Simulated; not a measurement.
## F2GeHOSi: structure from calculated spectroscopic constants

These gas-phase data were calculated for one isomer of F2GeHOSi at B3LYP-D3(BJ)/def2-SVP (harmonic, unscaled wavenumbers; equilibrium rotational constants with average atomic masses):

```
rotational constants            : 7.722, 1.12, 0.9837 GHz
all wavenumbers above 1500 cm⁻¹ : 2118
```

Candidates:

(1) `F[SiH][O][Ge][F]`, a doublet
(2) `F[Si](F)[O][GeH]`, a doublet

Which structure fits?

Candidate (1). The band at 2118 cm⁻¹ lies where the Si–H stretch is expected; (2) has no mode between 2000 and 2380 cm⁻¹.

The same quantities for all candidates:

|  | rotational constants (GHz) | wavenumbers above 1500 cm⁻¹ | E above the lowest, B3LYP-D3(BJ)/def2-SVP (kcal/mol) |
| --- | --- | --- | --- |
| (1) | 7.722, 1.12, 0.9837 | 2118 | 0.0 |
| (2) | 6.885, 1.072, 0.9557 | 1822 | 4.3 |

Each candidate is one conformer. Open shells are spin-unrestricted. Programs: an electronic-structure code.

Time and hardware: 4 timed runs behind this (inputs of 6 atoms) took 32 to 52 s of wall time each, on 2 threads of Intel Xeon 6975P-C (Granite Rapids). The hosts were shared, so the times are rough. The program was a development build.
